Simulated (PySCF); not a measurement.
The aim was a calculation of H$_{4}$P$_{2}$, triplet, geometry from GFN2-xTB (a higher spin typed on purpose: for a closed-shell molecule this is an excited state) with CASSCF(4,6)/6-31G* (PySCF).

PySCF was given this input:
```python
from pyscf import gto, scf, mcscf
import numpy

mol = gto.Mole()
mol.atom = '''
    P    -1.226891   -0.335738    0.280869
    P     1.158700    0.250369   -0.287189
    H    -1.403516    0.960234    0.767493
    H    -1.633863    0.044954   -0.995117
    H     1.553873   -0.311179    0.919516
    H     2.506362    0.586525   -0.597088
'''
mol.basis = '6-31g*'
mol.charge = 0
mol.spin = 2
mol.verbose = 4
mol.build()

mf = scf.ROHF(mol)
mf.kernel()
mc = mcscf.CASSCF(mf, 6, 4)
mc.fix_spin_(ss=2.0)
mc.max_cycle_macro = 1
mc.kernel()
occ = numpy.linalg.eigvalsh(mc.fcisolver.make_rdm1(mc.ci, mc.ncas, mc.nelecas))[::-1]
ss = mc.fcisolver.spin_square(mc.ci, mc.ncas, mc.nelecas)[0]
print('natural occupations', occ.round(4), ' <S^2>', round(ss, 4))
```

The log (banner, timings and long lists left out):

```
******** <class 'pyscf.mcscf.mc1step.CASSCF'> ********
CAS (3e+1e, 6o), ncore = 15, nvir = 23
max_cycle_macro = 1
max_cycle_micro = 4
conv_tol = 1e-07
conv_tol_grad = None
orbital rotation max_stepsize = 0.02
orbital rotation threshold for CI restart = 0.01
augmented hessian ah_max_cycle = 30
augmented hessian ah_conv_tol = 1e-12
augmented hessian ah_linear dependence = 1e-14
augmented hessian ah_level shift = 1e-08
augmented hessian ah_start_tol = 2.5
augmented hessian ah_start_cycle = 3
augmented hessian ah_grad_trust_region = 3
kf_trust_region = 3
kf_interval = 4
ci_response_space = 4
ci_grad_trust_region = 3
with_dep4 0
natorb = False
canonicalization = True
sorting_mo_energy = False
ao2mo_level = 2
internal_rotation = False
******** <class 'pyscf.fci.addons.SpinPenaltyFCISolver'> ********
max. cycles = 50
conv_tol = 1e-08
davidson only = True
linear dependence = 1e-12
level shift = 0.001
max iter space = 12
nroots = 1
pspace_size = 400
spin = None
CASCI E = -683.663054468393  S^2 = 2.0000000
Set conv_tol_grad to 0.000316228
macro iter   1 ( 21 JK    4 micro), CASSCF E = -683.672778331685  dE = -9.72386329e-03  S^2 = 2.0000000
               |grad[o]|=0.00988  |grad[c]|=0.0249  |ddm|=0.0335  |maxRot[o]|=0.167
1-step CASSCF not converged,   1 macro ( 21 JK   4 micro) steps
CASSCF canonicalization
Density matrix diagonal elements [1.96740117 1.00001624 0.99988109 0.01377495 0.01240081 0.00652573]
CASSCF energy = -683.672778331685
CASCI E = -683.672778331685  E(CI) = -3.22712416929426  S^2 = 2.0000000
natural occupations [1.9675e+00 1.0004e+00 9.9950e-01 1.9100e-02 1.3200e-02 3.0000e-04]  <S^2> 2.0
```

What went wrong, and how is it mended?

max_cycle_macro is too small. The run doesn't converge: `1-step CASSCF not converged,   1 macro ( 21 JK   4 micro) steps`. Mend: leave the default.
```diff
 mc.fix_spin_(ss=2.0)
-mc.max_cycle_macro = 1
 mc.kernel()
```
The mended run converges to -683.68216 Eh.
